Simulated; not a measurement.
Exchange energies: the exact (Fock) value of the Kohn-Sham orbitals and density-functional approximations, in hartree. Species: Hs+ [Rn] 5f14 6d5 7s2; Lr2+ [Rn] 5f14 7s1; Cd2+ [Kr] 4d10. All-electron calculation, non-relativistic Kohn-Sham, LDA (Slater exchange, Perdew-Wang correlation), spin-polarised, spherical densities, point nucleus. Program: a radial shooting solver on a logarithmic mesh with Libxc functionals. Every spin shell is full or empty, so the densities are truly spherical. Functionals are evaluated on that one density, not self-consistently.

functional       Hs+      Lr2+      Cd2+
exact       -560.999  -519.379  -148.397
LDA          -542.39   -501.98   -141.07
B88          -561.24   -519.82   -148.43
PBE          -559.13   -517.84   -147.75
PBEsol       -552.06   -511.15   -144.98
revPBE       -559.50   -518.20   -147.97
PW86         -558.25   -517.10   -148.12
WC           -557.91   -516.66   -147.09
AM05         -543.22   -502.79   -141.59
SOGGA        -552.03   -511.12   -144.96
G96          -563.65   -522.03   -148.91
TPSS         -558.19   -517.01   -148.00
revTPSS      -556.04   -514.95   -147.05
MS2          -557.13   -515.99   -147.54

Cost: 3 timed runs behind this took 0.29 to 0.55 s of wall time each, on one thread (processor not recorded).
